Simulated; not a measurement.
Results of a calculation; reference values are marked as such.
The gadolinium ion Gd4+, 60 electrons, occupied as [Xe] 4f6.

Code: a radial shooting solver on a logarithmic mesh with Libxc functionals. Model: scalar-relativistic Kohn-Sham, BLYP, spin-unpolarised, spherical densities, finite nucleus; Fermi nuclear charge, rms radius 5.1569 fm.

Energy parts (hartree):
total: -11268.0707
kinetic: 12098.6373
electron-nucleus: -27383.4714
Hartree: 4264.5897
exchange-correlation: -247.8263

Orbitals (lengths in bohr, moments of r in powers of bohr):
orbital  occ.  eigenvalue (hartree)      <r^2>      <r>      <r^4>   <1/r>
1s          2             -1842.872  0.0006549  0.02191  1.141e-06   71.64
2s          2             -305.7308    0.01028  0.09329  0.0001815   16.62
2p          6             -272.2940   0.008281  0.08236  0.0001356   15.52
3s          2             -69.13146    0.06826   0.2444   0.007029   6.098
3p          6             -58.77152    0.06843   0.2430   0.007368   5.733
3d         10             -45.08221    0.05749   0.2212   0.005882   5.440
4s          2             -15.27898     0.3437   0.5519     0.1714   2.576
4p          6             -11.85575     0.3873   0.5837     0.2237   2.370
4d         10              -7.11694     0.4634   0.6324     0.3471   2.093
5s          2              -3.34145      1.871    1.292      5.071   1.029
5p          6              -2.46075      2.444    1.474      8.868  0.8884
4f          6              -1.96196     0.8078   0.8013      1.519   1.592

The highest occupied level is 4f at -53.388 eV. The density falls to 0.001 e/bohr^3 at r = 3.10 bohr.

The run behind this needed 0.18 s of wall time on one thread (processor not recorded).
